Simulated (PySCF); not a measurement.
The PySCF input:
```python
from pyscf import gto, scf, mp

mol = gto.M(
    atom='''
Si   -0.012804    2.188795   -0.186279
N     0.021889    0.412019    0.054000
C    -1.250296   -0.200896    0.279195
C    -1.600045   -1.291308   -0.740564
C    -1.428520   -0.739978    1.714081
C     1.259811   -0.281050   -0.056250
C     1.593307   -0.507131   -1.556742
C     1.444027   -1.570663    0.724626
H     1.376228    2.578071   -0.380244
H    -0.607174    2.663596    1.063028
H    -0.879018    2.372534   -1.348769
H    -1.984320    0.605537    0.162000
H    -0.973046   -2.172698   -0.652977
H    -2.628439   -1.595696   -0.563500
H    -1.522245   -0.894692   -1.749559
H    -0.963116   -1.709906    1.847210
H    -2.493407   -0.845377    1.902293
H    -1.017606   -0.037097    2.433629
H     2.022720    0.429608    0.293645
H     0.935073   -1.263761   -1.971986
H     1.480633    0.414684   -2.120648
H     2.621900   -0.846076   -1.635945
H     1.286863   -1.400148    1.786412
H     2.469146   -1.906387    0.585802
H     0.792130   -2.373296    0.393443
''',
    basis='3-21g',
    charge=1,
    spin=1,
    verbose=3,
)

mf = scf.UHF(mol)
mf.kernel()

pt = mp.MP2(mf, frozen=12)
pt.kernel()
print('E(MP2) = %.10f' % pt.e_tot)
```

Task: What is the computed SCF-reference Mulliken (on the basis functions themselves) charges in atom order (MP2/3-21G in PySCF)?

Result: Si1 1.12, N2 -0.70, C3 -0.14, C4 -0.58, C5 -0.57, C6 -0.14, C7 -0.57, C8 -0.59, H9 -0.16, H10 -0.13, H11 -0.13, H12 0.28, H13 0.24, H14 0.27, H15 0.24, H16 0.25, H17 0.27, H18 0.24, H19 0.29, H20 0.25, H21 0.24, H22 0.27, H23 0.25, H24 0.26, H25 0.24

Task: What SCF-reference <S^2> does MP2/3-21G give?

Result: 0.765

Task: Predict the SCF-reference HOMO energy from MP2/3-21G.

Result: -16.35 eV

Task: Give the MP2 correlation energy at the level MP2/3-21G.

Result: -0.6930 Eh

Task: Predict the total energy from MP2/3-21G.

Result: -577.7966 Eh

These values belong to the state on which the SCF converged, which isn't shown to be the lowest.

Task: Roughly what does it cost on one core?

Result: about 11 core-seconds (a rough figure).
